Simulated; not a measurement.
Basis sets compared for Au(CO)(CN) (AuC2NO). Total charge 0; singlet. Geometry PBE-D4/def2-SVP. The program on 4 threads of AMD EPYC 7B13 on a shared host; times are rough, and most runs start from earlier orbitals.

| atom | x (Å) | y (Å) | z (Å) |
| --- | --- | --- | --- |
| Au1 | 0.005 | 0.015 | 0.019 |
| C2 | 0.392 | 1.195 | 1.509 |
| O3 | 0.620 | 1.892 | 2.389 |
| C4 | -0.391 | -1.193 | -1.506 |
| N5 | -0.626 | -1.909 | -2.410 |

In the def2 sets Au takes a core potential; there is no spin–orbit coupling.

Binding counts from free atoms (Au doublet, C triplet, O triplet, N quartet) in the same basis, without a counterpoise term.

| level | functions | energy (Eh) | HOMO (eV) | LUMO (eV) | binding per atom (eV) | wall time |
| --- | --- | --- | --- | --- | --- | --- |
| PBE-D4/def2-SVP | 88 | -341.5973 | -7.57 | -3.85 | 5.30 | 0.55 s |
| PBE0-D4/def2-SVP | 88 | -341.5339 | -8.83 | -2.99 | 4.96 | 0.65 s |

(1) Estimate the rows for PBE-D4/def2-TZVP, PBE0-D4/def2-TZVP (with forces).

Answers

(1) 
```
                          level  functions  energy (Eh)  HOMO (eV)  LUMO (eV)  binding per atom (eV)  wall time
               PBE-D4/def2-TZVP        164    -341.8480      -7.77      -3.95                   5.27      0.9 s
PBE0-D4/def2-TZVP (with forces)        164    -341.7850      -8.92      -3.05                   4.95      1.6 s
```
